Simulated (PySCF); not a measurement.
Compound: C₃H₁₀Al₂Cl₂.
SMILES: `C[CH](C)[AlH-]1[Cl+][AlH2-][Cl+]1`

Torsions of this conformer, `[CH3:1][CH:2]([CH3:3])[AlH-:4]1[Cl+:5][AlH2-:6][Cl+:7]1`: C1–C2–Al4–Cl5 -175°.

The closed-shell ground state was solved at several levels (PySCF, density fitting, gas phase, non-relativistic). Geometry: PBE0-D3(BJ)/def2-SVP, one conformer, isolated molecule.

```
              level  basis functions  total energy (Eh)  HOMO (eV)  LUMO (eV)  gap (eV)  dipole (D)
CAM-B3LYP/def2-SVPD              242         -1525.2041      -8.78       0.09      8.87        0.93
 CAM-B3LYP/pcSseg-1              197         -1525.6499      -8.85       0.19      9.04        0.87
```

Question: Estimate the row for PBE0/pcSseg-1, a basis of 197 functions; the other rows only guide the guess.

Answer: Total energy -1524.9971 Eh, HOMO -7.51 eV, LUMO -0.78 eV, gap 6.73 eV, dipole 0.93 D.

Question: Over all these levels, which gives the widest orbital gap and which the narrowest?

Answer: CAM-B3LYP/pcSseg-1 (range-separated hybrid) has the widest, 9.04 eV, and PBE0/pcSseg-1 (global hybrid, 25 % exact exchange) the narrowest, 6.73 eV. The two share the basis. From the narrowest to the widest the HOMO moves by -1.34 eV and the LUMO by +0.97 eV.

Question: How far do the dipole and the HOMO energy spread over the levels?

Answer: The dipole runs from 0.87 to 0.93 D (mean 0.91 D) and the HOMO from -8.85 to -7.51 eV.

Wall times with 17 atoms in the input: PBE0/pcSseg-1 NMR shielding, 27 s; CAM-B3LYP/pcSseg-1 NMR shielding, 35 s; TDDFT CAM-B3LYP/def2-SVPD, 96 s. They ran on one thread (processor not recorded). The times give a sense of scale, and aren't a controlled comparison.
